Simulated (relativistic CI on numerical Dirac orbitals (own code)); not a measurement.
# Cubic crystal-field splitting of Md2+ by operator equivalents

Problem. Md2+ (5f13) sits in a cubic field with the Wybourne parameters B⁴₀ = 910 and B⁶₀ = 210 cm⁻¹. Find the levels of its ground J multiplet, neglecting the mixing with the other J.

Working.
1. One f hole has the ground level ²F7/2 with g_J = 8/7 and the Stevens factors β = −2/1155 and γ = 4/27027.
2. Stevens form: B₄ = β B⁴₀/8 = -0.1970 and B₆ = γ B⁶₀/16 = 0.00194 cm⁻¹, in H = B₄(O₄⁰ + 5O₄⁴) + B₆(O₆⁰ − 21O₆⁴).
3. For J = 7/2 the eigenvalues are E(Γ6) = 840B₄ − 25200B₆ = -214.4, E(Γ7) = −1080B₄ − 15120B₆ = 183.4 and E(Γ8) = 120B₄ + 20160B₆ = 15.5 cm⁻¹.
4. Order and energies above the lowest: Γ6 0.0, Γ8 229.9, Γ7 397.8 cm⁻¹. A Γ6 ground doublet has the isotropic |g| = 2.667.

Check. Diagonalising spin-orbit coupling (free-ion gap 16062 cm⁻¹, from a Dirac-Coulomb-Breit calculation) and field together in all 14 states gives Γ6 0.0, Γ8 228.1, Γ7 397.7 cm⁻¹, with |g| = 2.667. The other multiplet starts at 16192 cm⁻¹; the differences from the hand values come from J mixing and grow with the ratio of the field to that gap.
